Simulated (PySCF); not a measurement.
**A computed series [M(Cp)]2+**

Computed with PySCF 2.14.0, PBE0, def2-SVP on the ligands, density fitting, scalar-relativistic core potentials, no spin-orbit coupling, vacuum. Each member is relaxed from one template within its symmetry. Distances are means of the shortest metal–ligand contacts, charges and spins Mulliken's; removal energies are rigid, with the ligand's formal charge and no counterpoise, so too large; for an anion taken off a cation in vacuum most of it is the attraction of opposite charges, and multiply charged cations can part far more cheaply with an electron moved from ligand to metal. lcecp potentials hold a fixed number of 4f electrons in the core, out of states, spins and gaps. Ligands: Cp cyclopentadienyl.

| metal | basis on the metal | point group | M–Cp (Å) | charge on M (e) | removal of one Cp (eV) | strongest infrared band, degenerate modes summed (cm⁻¹) | unstable modes (below −25 cm⁻¹) |
| --- | --- | --- | --- | --- | --- | --- | --- |
| Y | def2-SVP with ECP28 | C5v | 2.475 | 1.49 | 25.80 | 3220 | 0 |
| Pm | lcecp-1-SVP with ECP50 | C5v | 2.578 | 1.53 | 24.41 | 3224 | 0 |
| Gd | lcecp-1-SVP with ECP53 | C5v | 2.533 | 1.52 | 24.92 | 3223 | 0 |
| Ho | lcecp-1-SVP with ECP56 | C5v | 2.489 | 1.48 | 25.37 | 3221 | 0 |
| Yb | lcecp-1-SVP with ECP59 | C5v | 2.450 | 1.47 | 25.77 | 3220 | 0 |
| Bi | def2-SVP with ECP60 | C5v | 2.482 | 1.20 | 30.06 | 3229 | 0 |

**Question.** A further member has point group C5v, M–Cp (Å) 2.637, charge on M (e) 1.58, removal of one Cp (eV) 23.74, strongest infrared band, degenerate modes summed (cm⁻¹) 3227, unstable modes (below −25 cm⁻¹) 0. Which metal is it?

**Answer.** Ce, lcecp-1-SVP with ECP47. Other answers can fit too; this one was computed.

From Ce to Yb the M–Cp distance shrinks by 0.19 Å, the lanthanide contraction, and the energy to remove one Cp rises by 2.03 eV.

One start shape was tried for each, so a minimum needn't be the lowest isomer.

Timing: 28 timed runs behind this (inputs of 11 atoms) needed 0.1 s to 2.8 min of wall time each (median 31 s), on 2 threads of Arm Neoverse V1 or Intel Xeon 6975P-C (Granite Rapids). The hosts were shared, so the times are rough.
